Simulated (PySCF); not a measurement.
Calculation: PBE-D3(BJ)/def2-TZVP // PBE0-D3(BJ)/def2-TZVP run with PySCF.

```python
import json, numpy as np
from pyscf import gto, dft
from fastk import lowrank_exchange
atoms = """
C      1.805178     0.279023    -0.127826
O      0.688630    -0.480690     0.270716
C     -0.482461    -0.196422    -0.459113
N     -1.478141    -1.188034    -0.175750
N     -0.911953     1.144729    -0.160698
H      2.647779    -0.047081     0.481901
H      2.044628     0.102141    -1.185478
H      1.636912     1.349820     0.015769
H     -0.256965    -0.244778    -1.535575
H     -1.683000    -1.186125     0.818291
H     -1.122543    -2.109466    -0.405176
H     -1.746931     1.361581    -0.690356
H     -1.141139     1.215296     0.825359
"""
def scf(charge, spin, dm0=None):
    mol = gto.M(atom=atoms, basis='def2-tzvp', ecp={}, charge=charge, spin=spin, verbose=4, max_memory=5040)
    mf = dft.KS(mol, xc='pbe').density_fit(auxbasis="def2-universal-jkfit")
    mf.disp = 'd3bj'
    mf.grids.level = 3
    mf.conv_tol = 1e-8
    mf.max_cycle = 60
    mf.kernel(dm0)
    if not mf.converged:
        mf = mf.newton().run(mf.mo_coeff, mf.mo_occ).undo_soscf()
    return mf
mf = scf(0, 0)
lowrank_exchange(mf)  # same exchange matrices as the stock routine, built faster for response steps
e, occ = np.ravel(mf.mo_energy), np.ravel(mf.mo_occ)
ev = 27.211386245988
occupied, empty = np.sort(e[occ > 0]) * ev, np.sort(e[occ == 0]) * ev
print("highest occupied levels (eV):", np.round(occupied[-6:], 3))
print("lowest empty levels (eV):", np.round(empty[:6], 3))
res = dict(converged=bool(mf.converged), energy=mf.e_tot, dispersion=float(mf.get_dispersion()) if mf.do_disp() else 0.0, nlc=bool(mf.do_nlc()), nao=mf.mol.nao, cycles=mf.cycles,
           occupied=occupied[-8:].tolist(), empty=empty[:8].tolist(), dipole=mf.dip_moment().tolist(), s2=float(mf.spin_square()[0]),
           mulliken=mf.mulliken_pop(verbose=3)[1].tolist(), meta_lowdin=mf.mulliken_meta(verbose=3)[1].tolist())
mf.grids = dft.gen_grid.Grids(mf.mol).set(level=1).build()  # coarser grid for the response steps
for singlet, n in ((True, 6), (False, 3)):
    td = mf.TDA(); td.singlet = singlet; td.nstates = n; td.conv_tol = 1e-4; td.kernel(); td.analyze(verbose=3)
    res["singlets" if singlet else "triplets"] = dict(e=(td.e * ev).tolist(), converged=np.ravel(td.converged).tolist(), f=td.oscillator_strength().tolist() if singlet else None)
dm = mf.make_rdm1()
res["vertical"] = []
for charge, spin in [(1, 1)]:
    ion = scf(charge, spin, np.array([dm / 2, dm / 2]) if dm.ndim == 2 else dm.sum(0))
    res["vertical"].append(dict(charge=charge, spin=spin, energy=ion.e_tot, converged=bool(ion.converged), s2=float(ion.spin_square()[0]), homo=float(np.ravel(ion.mo_energy)[np.ravel(ion.mo_occ) > 0].max() * ev)))
json.dump(res, open("result.json", "w"))
```

Output (fastk is a local helper that only speeds up exchange builds; the second block of atomic charges is the meta-Löwdin one):

```
nuclear repulsion = 200.940793103522
number of shells = 87
number of NR pGTOs = 294
number of NR cGTOs = 203
basis = def2-tzvp
ecp = {}

******** <class 'pyscf.df.df_jk.DFRKS'> ********
method = DFRKS
initial guess = minao
damping factor = 0
level_shift factor = 0
DIIS = <class 'pyscf.scf.diis.CDIIS'>
diis_start_cycle = 1
diis_space = 8
diis_damp = 0
SCF conv_tol = 1e-08
SCF conv_tol_grad = None
SCF max_cycles = 60
direct_scf = False
XC library pyscf.dft.libxc version 7.1.2
    S. Lehtola, C. Steigemann, M. J. T. Oliveira, and M. A. L. Marques,  SoftwareX 7, 1–5 (2018)
XC functionals = pbe
    J. P. Perdew, K. Burke, and M. Ernzerhof,  Phys. Rev. Lett. 77, 3865 (1996)
    J. P. Perdew, K. Burke, and M. Ernzerhof,  Phys. Rev. Lett. 78, 1396 (1997)
    J. P. Perdew, K. Burke, and M. Ernzerhof,  Phys. Rev. Lett. 77, 3865 (1996)
    J. P. Perdew, K. Burke, and M. Ernzerhof,  Phys. Rev. Lett. 78, 1396 (1997)
radial grids:
    Treutler-Ahlrichs [JCP 102, 346 (1995); DOI:10.1063/1.469408] (M4) radial grids

becke partition: Becke, JCP 88, 2547 (1988); DOI:10.1063/1.454033
grids dens level: 3
symmetrized grids: False
small_rho_cutoff = 0
Initial guess from minao.
tot grids = 148592
Calc dispersion correction with DFTD3.
Parameters: xc=pbe, version=d3bj, atm=False
init E= -265.898425299905
  HOMO = -0.300578342439972  LUMO = -0.0127369013382328  gap/eV = 7.83256
cycle= 1 E= -265.403700365567  delta_E= 0.495  |g|= 0.816  |ddm|= 2.44
  HOMO = -0.065667276526586  LUMO = 0.0420436190721423  gap/eV = 2.93096
cycle= 2 E= -265.031845150449  delta_E= 0.372  |g|= 1.59  |ddm|= 3.23
  HOMO = -0.20039275170312  LUMO = 0.0129851181951857  gap/eV = 5.80631
cycle= 3 E= -265.527730996051  delta_E= -0.496  |g|= 0.212  |ddm|=  2.7
  HOMO = -0.212308965224846  LUMO = 0.0113664352446285  gap/eV = 6.08652
cycle= 4 E= -265.534868949882  delta_E= -0.00714  |g|= 0.0934  |ddm|= 0.222
  HOMO = -0.20743093564765  LUMO = 0.0133214991148201  gap/eV = 6.00698
cycle= 5 E= -265.536403523179  delta_E= -0.00153  |g|= 0.0164  |ddm|= 0.0747
  HOMO = -0.208400907659155  LUMO = 0.0127936608125339  gap/eV = 6.01901
cycle= 6 E= -265.53645181317  delta_E= -4.83e-05  |g|= 0.00657  |ddm|= 0.019
  HOMO = -0.208132279539067  LUMO = 0.0128799673736495  gap/eV = 6.01405
cycle= 7 E= -265.5364615282  delta_E= -9.72e-06  |g|= 0.000962  |ddm|= 0.00563
  HOMO = -0.208177512433092  LUMO = 0.0128831381391699  gap/eV = 6.01537
cycle= 8 E= -265.536461713032  delta_E= -1.85e-07  |g|= 0.000332  |ddm|= 0.00128
  HOMO = -0.208170067838604  LUMO = 0.0128812606977888  gap/eV = 6.01511
cycle= 9 E= -265.536461737093  delta_E= -2.41e-08  |g|= 9.96e-05  |ddm|= 0.000396
  HOMO = -0.208174682202874  LUMO = 0.0128790782265327  gap/eV = 6.01518
cycle= 10 E= -265.536461739138  delta_E= -2.05e-09  |g|= 2.67e-05  |ddm|= 0.000108
  HOMO = -0.208175028959941  LUMO = 0.0128792466286463  gap/eV = 6.01519
Extra cycle  E= -265.536461738807  delta_E= 3.31e-10  |g|= 4.82e-05  |ddm|= 6.89e-05
converged SCF energy = -265.536461738807
highest occupied levels (eV): [-10.019  -9.189  -7.592  -6.342  -5.96   -5.665]
lowest empty levels (eV): [0.35  1.018 1.225 1.674 2.255 2.552]
Calc dispersion correction with DFTD3.
Parameters: xc=pbe, version=d3bj, atm=False
Dipole moment(X, Y, Z, Debye): -0.20734, -0.16511,  0.24205
 ** Mulliken atomic charges  **
charge of    0C =     -0.20367
charge of    1O =     -0.23906
charge of    2C =      0.09964
charge of    3N =     -0.42853
charge of    4N =     -0.44874
charge of    5H =      0.12499
charge of    6H =      0.08934
charge of    7H =      0.12420
charge of    8H =      0.06880
charge of    9H =      0.19352
charge of   10H =      0.20650
charge of   11H =      0.21446
charge of   12H =      0.19855
 ** Mulliken atomic charges  **
charge of    0C =     -0.15105
charge of    1O =     -0.39071
charge of    2C =      0.26473
charge of    3N =     -0.50969
charge of    4N =     -0.51299
charge of    5H =      0.12611
charge of    6H =      0.09454
charge of    7H =      0.11243
charge of    8H =      0.09197
charge of    9H =      0.21300
charge of   10H =      0.22079
charge of   11H =      0.22701
charge of   12H =      0.21387
tot grids = 45560

******** <class 'pyscf.tdscf.rks.TDA'> for <class 'pyscf.df.df_jk.DFRKS'> ********
nstates = 6 singlet
deg_eia_thresh = 1.000e-03
wfnsym = None
conv_tol = 0.0001
eigh lindep = 1e-12
eigh level_shift = 0
eigh max_cycle = 100

Excitation energies (eV)
[6.11340546 6.3844983  6.75381116 6.78397115 7.01817703 7.03362286]

** Singlet excitation energies and oscillator strengths **
Excited State   1:      6.11341 eV    202.81 nm  f=0.0220
Excited State   2:      6.38450 eV    194.20 nm  f=0.0194
Excited State   3:      6.75381 eV    183.58 nm  f=0.0327
Excited State   4:      6.78397 eV    182.76 nm  f=0.0424
Excited State   5:      7.01818 eV    176.66 nm  f=0.0395
Excited State   6:      7.03362 eV    176.27 nm  f=0.0243

******** <class 'pyscf.tdscf.rks.TDA'> for <class 'pyscf.df.df_jk.DFRKS'> ********
nstates = 3 triplet
deg_eia_thresh = 1.000e-03
wfnsym = None
conv_tol = 0.0001
eigh lindep = 1e-12
eigh level_shift = 0
eigh max_cycle = 100

Excitation energies (eV)
[5.87671033 6.21867133 6.55335232]

** Triplet excitation energies and oscillator strengths **
Excited State   1:      5.87671 eV    210.98 nm  f=0.0000
Excited State   2:      6.21867 eV    199.37 nm  f=0.0000
Excited State   3:      6.55335 eV    189.19 nm  f=0.0000

nuclear repulsion = 200.940793103522
number of shells = 87
number of NR pGTOs = 294
number of NR cGTOs = 203
basis = def2-tzvp
ecp = {}

******** <class 'pyscf.df.df_jk.DFUKS'> ********
method = DFUKS
initial guess = minao
damping factor = 0
level_shift factor = 0
DIIS = <class 'pyscf.scf.diis.CDIIS'>
diis_start_cycle = 1
diis_space = 8
diis_damp = 0
SCF conv_tol = 1e-08
SCF conv_tol_grad = None
SCF max_cycles = 60
direct_scf = False
number electrons alpha = 21  beta = 20
XC library pyscf.dft.libxc version 7.1.2
    S. Lehtola, C. Steigemann, M. J. T. Oliveira, and M. A. L. Marques,  SoftwareX 7, 1–5 (2018)
XC functionals = pbe
    J. P. Perdew, K. Burke, and M. Ernzerhof,  Phys. Rev. Lett. 77, 3865 (1996)
    J. P. Perdew, K. Burke, and M. Ernzerhof,  Phys. Rev. Lett. 78, 1396 (1997)
    J. P. Perdew, K. Burke, and M. Ernzerhof,  Phys. Rev. Lett. 77, 3865 (1996)
    J. P. Perdew, K. Burke, and M. Ernzerhof,  Phys. Rev. Lett. 78, 1396 (1997)
radial grids:
    Treutler-Ahlrichs [JCP 102, 346 (1995); DOI:10.1063/1.469408] (M4) radial grids

becke partition: Becke, JCP 88, 2547 (1988); DOI:10.1063/1.454033
grids dens level: 3
symmetrized grids: False
small_rho_cutoff = 0
tot grids = 148592
Calc dispersion correction with DFTD3.
Parameters: xc=pbe, version=d3bj, atm=False
init E= -265.536461738807
  alpha nocc = 21  HOMO = -0.20817501447485  LUMO = 0.0128787430656807
  beta  nocc = 20  HOMO = -0.219045792077787  LUMO = -0.20817501447485

WARN: HOMO -0.20817501447485 >= LUMO -0.20817501447485

cycle= 1 E= -265.159122355134  delta_E= 0.377  |g|= 0.291  |ddm|= 0.603
  alpha nocc = 21  HOMO = -0.472974110885865  LUMO = -0.213997800254234
  beta  nocc = 20  HOMO = -0.501596862146748  LUMO = -0.466577604018788
  HOMO = -0.472974110886  LUMO = -0.466577604019  gap/eV = 0.17406
cycle= 2 E= -264.905887367711  delta_E= 0.253  |g|= 0.765  |ddm|=    1
  alpha nocc = 21  HOMO = -0.492580573292824  LUMO = -0.181029481276848
  beta  nocc = 20  HOMO = -0.479472890129466  LUMO = -0.461855997077627
  HOMO = -0.479472890129  LUMO = -0.461855997078  gap/eV = 0.47938
cycle= 3 E= -265.154056310947  delta_E= -0.248  |g|= 0.336  |ddm|= 0.831
  alpha nocc = 21  HOMO = -0.460906139064925  LUMO = -0.17717539729184
  beta  nocc = 20  HOMO = -0.457452250514176  LUMO = -0.443727816789658
  HOMO = -0.457452250514  LUMO = -0.44372781679  gap/eV = 0.37346
cycle= 4 E= -265.127815758768  delta_E= 0.0262  |g|= 0.374  |ddm|= 0.747
  alpha nocc = 21  HOMO = -0.472148044622557  LUMO = -0.17433495963196
  beta  nocc = 20  HOMO = -0.450429247459245  LUMO = -0.446426375790497
  HOMO = -0.450429247459  LUMO = -0.44642637579  gap/eV = 0.10892
cycle= 5 E= -265.193924540849  delta_E= -0.0661  |g|= 0.165  |ddm|= 0.648
  alpha nocc = 21  HOMO = -0.469341968634892  LUMO = -0.174047866223454
  beta  nocc = 20  HOMO = -0.452892147878092  LUMO = -0.443738698580542
  HOMO = -0.452892147878  LUMO = -0.443738698581  gap/eV = 0.24908
cycle= 6 E= -265.195460896181  delta_E= -0.00154  |g|= 0.158  |ddm|= 0.424
  alpha nocc = 21  HOMO = -0.468118462599063  LUMO = -0.172821310869814
  beta  nocc = 20  HOMO = -0.447691075898622  LUMO = -0.443256815895445
  HOMO = -0.447691075899  LUMO = -0.443256815895  gap/eV = 0.12066
cycle= 7 E= -265.207911867753  delta_E= -0.0125  |g|= 0.0677  |ddm|= 0.172
  alpha nocc = 21  HOMO = -0.468985438668852  LUMO = -0.172567761146134
  beta  nocc = 20  HOMO = -0.448521228542765  LUMO = -0.44344398127215
  HOMO = -0.448521228543  LUMO = -0.443443981272  gap/eV = 0.13816
cycle= 8 E= -265.209928478362  delta_E= -0.00202  |g|= 0.0337  |ddm|= 0.0496
  alpha nocc = 21  HOMO = -0.468500328002378  LUMO = -0.172576429322081
  beta  nocc = 20  HOMO = -0.448316640034254  LUMO = -0.443128520710018
  HOMO = -0.448316640034  LUMO = -0.44312852071  gap/eV = 0.14118
cycle= 9 E= -265.20935198712  delta_E= 0.000576  |g|= 0.0447  |ddm|= 0.0213
  alpha nocc = 21  HOMO = -0.468894010029037  LUMO = -0.172427443495778
  beta  nocc = 20  HOMO = -0.448226941829847  LUMO = -0.442987719775914
  HOMO = -0.44822694183  LUMO = -0.442987719776  gap/eV = 0.14257
cycle= 10 E= -265.210451768379  delta_E= -0.0011  |g|= 0.0143  |ddm|= 0.0443
  alpha nocc = 21  HOMO = -0.468991442719932  LUMO = -0.172448814140935
  beta  nocc = 20  HOMO = -0.448281095844054  LUMO = -0.443153738897373
  HOMO = -0.448281095844  LUMO = -0.443153738897  gap/eV = 0.13952
cycle= 11 E= -265.210465534223  delta_E= -1.38e-05  |g|= 0.013  |ddm|= 0.00284
  alpha nocc = 21  HOMO = -0.469153226233762  LUMO = -0.172404350301967
  beta  nocc = 20  HOMO = -0.448282335565122  LUMO = -0.443104896723286
  HOMO = -0.448282335565  LUMO = -0.443104896723  gap/eV = 0.14089
cycle= 12 E= -265.210570228148  delta_E= -0.000105  |g|= 0.000857  |ddm|= 0.0196
  alpha nocc = 21  HOMO = -0.46908394613325  LUMO = -0.172416024241976
  beta  nocc = 20  HOMO = -0.448240361706107  LUMO = -0.443087882472853
  HOMO = -0.448240361706  LUMO = -0.443087882473  gap/eV = 0.14021
cycle= 13 E= -265.210568603413  delta_E= 1.62e-06  |g|= 0.00183  |ddm|= 0.00343
  alpha nocc = 21  HOMO = -0.469137181210978  LUMO = -0.172414327550587
  beta  nocc = 20  HOMO = -0.448265445574226  LUMO = -0.443106399114564
  HOMO = -0.448265445574  LUMO = -0.443106399115  gap/eV = 0.14038
cycle= 14 E= -265.21057053268  delta_E= -1.93e-06  |g|= 0.000427  |ddm|= 0.0032
  alpha nocc = 21  HOMO = -0.469127945527837  LUMO = -0.172414175453419
  beta  nocc = 20  HOMO = -0.448260840956945  LUMO = -0.44310248991264
  HOMO = -0.448260840957  LUMO = -0.443102489913  gap/eV = 0.14037
cycle= 15 E= -265.210570641865  delta_E= -1.09e-07  |g|= 3.66e-05  |ddm|= 0.000653
  alpha nocc = 21  HOMO = -0.469127584712241  LUMO = -0.172413831974289
  beta  nocc = 20  HOMO = -0.448259916913918  LUMO = -0.443102474198754
  HOMO = -0.448259916914  LUMO = -0.443102474199  gap/eV = 0.14034
cycle= 16 E= -265.210570642566  delta_E= -7.01e-10  |g|= 1.42e-05  |ddm|= 4.55e-05
  alpha nocc = 21  HOMO = -0.469132798841903  LUMO = -0.172413454211487
  beta  nocc = 20  HOMO = -0.448262884658042  LUMO = -0.443102587610816
  HOMO = -0.448262884658  LUMO = -0.443102587611  gap/eV = 0.14042
Extra cycle  E= -265.210570599395  delta_E= 4.32e-08  |g|= 0.000272  |ddm|= 0.000378
converged SCF energy = -265.210570599395  <S^2> = 0.75222988  2S+1 = 2.0022286
```

Cost: around 2.3 core-minutes (rough).
